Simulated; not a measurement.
Reactions of BrH2OSb (`[OH][SbH][Br]`).

Program: an electronic-structure code. Geometries: PBE0-D4/def2-TZVP. ΔE: electronic, gas phase. CCSD(T)/CBS adds triple-zeta CCSD(T) − MP2 to the extrapolated MP2 energy (def2 sets, frozen cores). This one scheme is used for every species, atoms too. Open shells (•) are unrestricted, without spin–orbit coupling. Spin–orbit coupling would lower the free atoms: a little for O; clearly for Br. Elements past krypton have def2 core potentials. Bonds to Br, Sb are less sure, by a few kJ/mol each and by 10 to 20 or more in all where they break to atoms, as the def2 sets lack core-valence functions. Scalar relativity is left out up to krypton. Each species was taken in one conformer, which may not be the lowest.

(1) Order these by ΔE at CCSD(T)/CBS, lowest first. (An estimate is asked.)
A. `[OH][SbH][Br]` + `OCBF` → `[OH][SbH2]` + `OCB(F)Br`
B. `[OH][SbH][Br]` + H₂O → `[OH][SbH][OH]` + HBr
C. `[OH][SbH][Br]` + NH₃ → `[NH2][SbH][OH]` + HBr
D. `[OH][SbH][Br]` → Br• + 2 H• + O• + Sb•
E. `[OH][SbH][Br]` + H₂ → `[OH][SbH2]` + HBr
F. `[OH][SbH][Br]` + ethane → `C[CH2][SbH][OH]` + HBr
G. `[OH][SbH][Br]` + HBr → `[Br][SbH][Br]` + H₂O

Largest T1 diagnostic: 0.015, for `[OH][SbH][OH]`.

## Answers

(1) G (-0.77 eV), A (+0.20 eV), B (+0.77 eV), E (+0.89 eV), C (+1.01 eV), F (+1.20 eV), D (+13.95 eV).

Wall-clock times of runs on species here (2 to 11 atoms): PBE0-D4/def2-TZVP relaxation (13 runs), 0.15 to 49 s each on 2 to 4 threads; PBE0-D4/def2-TZVP vibrational analysis (10 runs), 0.15 to 80 s each on 2 threads. They ran on various AMD EPYC and Arm Neoverse processors (where recorded). Some hosts were shared, and the program was a development build.
